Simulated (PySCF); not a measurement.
Species: C4H10Se.
SMILES with atom numbers: `[CH3:1][CH2:2][C@@H:3]([CH3:4])[SeH:5]` (hydrogens: H6, H7, H8 on C1; H9, H10 on C2; H11 on C3; H12, H13, H14 on C4; H15 on Se5)

Geometry (GFN2-xTB, Å), atoms numbered from 1 in this order:
```
atom  x, y, z in Å
C1    -2.0265    0.3407   -0.1545
C2    -0.7357   -0.3886   -0.5019
C3     0.4346    0.0251    0.3791
C4     1.6869   -0.7788    0.0803
Se5    0.8029    1.9815    0.1010
H6    -1.9032    1.4161   -0.2917
H7    -2.8380    0.0067   -0.7968
H8    -2.3047    0.1578    0.8817
H9    -0.4776   -0.2012   -1.5480
H10   -0.8849   -1.4660   -0.3856
H11    0.1620   -0.0687    1.4351
H12    1.4929   -1.8371    0.2493
H13    2.5124   -0.4763    0.7231
H14    1.9891   -0.6455   -0.9568
H15    2.0854    1.9425    0.7639
```

A PySCF run (density fitting, gas phase, GFN2-xTB geometry) gave HOMO -5.84 eV, LUMO 0.09 eV, dipole 1.88 D and E = -2559.212 Eh.

Task: Which of these levels was it?
A. PBE0/pcSseg-1
B. PW91/pcSseg-1
C. HSE06/6-31G*

Result: C. It is HSE06/6-31G*. All candidates on this geometry:

```json
{"level and settings": "PW91/pcSseg-1, fitting basis def2-universal-jkfit, energy threshold 1e-06 Eh", "kind": "GGA", "basis functions": "159", "SCF cycles": "9", "E (Eh)": "-2559.8036", "HOMO (eV)": "-5.21", "LUMO (eV)": "-0.74", "dipole (D)": "1.57"}
{"level and settings": "HSE06/6-31G*", "kind": "screened hybrid, exact exchange at short range", "basis functions": "108", "SCF cycles": "11", "E (Eh)": "-2559.2125", "HOMO (eV)": "-5.84", "LUMO (eV)": "0.09", "dipole (D)": "1.88"}
{"level and settings": "PBE0/pcSseg-1", "kind": "global hybrid", "basis functions": "159", "SCF cycles": "11", "E (Eh)": "-2559.2406", "HOMO (eV)": "-6.36", "LUMO (eV)": "0.25", "dipole (D)": "1.69"}
```

The nearest other candidate, by the summed differences of HOMO and LUMO, is PBE0/pcSseg-1: its HOMO differs by -0.52 eV and its LUMO by +0.16 eV. Cycle counts include a coarse-grid stage where the run had one. All basis functions are spherical, in the Pople sets too.

Timing: 3 timed runs behind this (inputs of 15 atoms) took 18 to 34 s of wall time each, on one thread of Intel Xeon Platinum 8259CL (where recorded). Among them: PBE0/pcSseg-1 NMR shielding, 18 s; PW91/pcSseg-1 NMR shielding, 34 s. The times give a sense of scale, and aren't a controlled comparison. Some hosts were shared, so the times are rough.
